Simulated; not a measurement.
Task: All-electron atom: Og in [Rn] 5f14 6d8 7s2 7p6 7d2 (a chosen configuration; the ground configuration is not known). Method: scalar-relativistic Kohn-Sham, LDA (Slater exchange, VWN5 correlation), spin-polarised, spherical densities, point nucleus; open shells are filled with parallel spins first (spin-orbit coupling, left out, can overturn this in heavy ions); computed with a radial shooting solver on a logarithmic mesh with Libxc functionals. Some entries of the table are withheld. Estimate them.

orbital,occ.,eigenvalue (eV),<1/r> (bohr^-1)
1s up,1,-225900.8,229.5
1s down,1,-225900.8,229.5
2s up,1,-47398.22,53.65
2s down,1,-47398.08,53.65
2p up,3,-33531.80,33.77
2p down,3,-33531.66,33.77
3s up,1,-12876.41,18.50
3s down,1,-12876.33,18.50
3p up,3,-9218.093,13.25
3p down,3,-9218.010,13.25
3d up,5,-7353.724,11.78
3d down,5,-7353.608,11.78
4s up,1,-3804.586,7.965
4s down,1,-3804.452,7.965
4p up,3,-2629.171,6.062
4p down,3,-2629.047,6.062
4d up,5,-1922.322,5.386
4d down,5,-1922.181,5.386
4f up,7,-1295.871,5.005
4f down,7,-1295.737,5.005
5s up,1,-1067.931,3.777
5s down,1,-1067.676,3.778
5p up,3,-671.3715,2.941
5p down,3,-671.1221,2.941
5d up,5,-408.0172,2.520
5d down,5,-407.7422,2.520
6s up,1,-243.6957,1.772
6s down,1,-242.9314,1.775
5f up,7,-171.5502,2.114
5f down,7,-171.1575,2.117
6p up,3,-128.0451,1.343
6p down,3,-126.8076,1.346
6d up,5,-50.3677,1.031
6d down,3,-49.0299,1.029
7s up,1,-39.8536,(1)
7s down,1,-38.9081,(2)
7p up,3,-14.3462,0.5335
7p down,3,-13.7115,0.5330
7d up,2,-1.4252,0.2595
7d down,0,-0.7783,0.2432

Result: 
(1) 7s up <1/r> (bohr^-1): 0.7782
(2) 7s down <1/r> (bohr^-1): 0.7735

Cost: the calculation behind this needed 0.46 s on one thread (processor not recorded).
